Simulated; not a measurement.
`Cl[SiH]1C[Se]1` + H₂O → `O[SiH]1C[Se]1` + HCl at 400 K and 1 bar (formal hydrolysis of the Si–Cl bond).

Calculated with an electronic-structure code (gas phase, PBE0-D4/def2-TZVP geometries, no zero-point term in ΔE). CCSD(T)/CBS adds triple-zeta CCSD(T) − MP2 to the extrapolated MP2 energy (def2 sets, frozen cores). This one scheme is used for every species. For Se outer-core shells are correlated without core-valence functions, which leaves a few kJ/mol of doubt a bond. Scalar relativity is left out up to krypton. One conformer a species, not always the lowest.

| species | CCSD(T)/CBS energy (Eh) | H − E (kJ/mol) | S (J/(mol·K)) |
| --- | --- | --- | --- |
| `Cl[SiH]1C[Se]1` | -3189.47240 | 125.3 | 349.3 |
| H₂O | -76.37941 | 69.8 | 198.6 |
| `O[SiH]1C[Se]1` | -2805.46828 | 159.3 | 354.2 |
| HCl | -460.38127 | 29.6 | 195.4 |

H − E and S are ideal-gas, rigid-rotor, harmonic terms from PBE0-D4/def2-TZVP, for one conformer and one mirror image of each species. 1 Eh = 2625.50 kJ/mol, R = 8.31446 J/(mol·K).

Problem. By hand: ΔE, ΔH, ΔS and ΔG.

Solution. ΔE = (-2805.46828) + (-460.38127) − (-3189.47240) − (-76.37941) = 0.00226 Eh = 5.9 kJ/mol. Δ(H − E) = 159.3 + 29.6 − 125.3 − 69.8 = -6.2, so ΔH = -0.3 kJ/mol. ΔS = 354.2 + 195.4 − 349.3 − 198.6 = 1.7 J/(mol·K). ΔG = -0.3 − 400 × (1.7)/1000 = -1.0 kJ/mol.

Problem. By hand: the equilibrium constant, and the temperature at which ΔG would vanish if ΔH and ΔS stayed fixed.

Solution. log₁₀ K = −ΔG/(RT ln 10) = 0.1. ΔH and −TΔS have one sign here, so there is no such temperature.

TΔS isn't small against ΔH here. The sign of ΔG lies within the doubt. A doubt of 5 kJ/mol in ΔE shifts log₁₀ K by 0.7 here. Other conformers and mirror images would add mixing entropy, several J/(mol·K) or more a flexible species. These are equilibria of isolated gas molecules and say nothing of rates. Largest T1 diagnostic: 0.011 (customary marks: 0.02 for closed shells, 0.045 for open ones).

ΔS is within the doubt of such terms, so its sign, and with it that verdict, could turn.

Wall times of runs on species here (2 to 8 atoms): PBE0-D4/def2-TZVP relaxation (4 runs), 0.65 to 43 s each; PBE0-D4/def2-TZVP vibrational analysis (4 runs), 0.8 s to 3 min each. They ran on 2 to 4 threads of Arm Neoverse V1 (where recorded). Some hosts were shared, and the program was a development build.
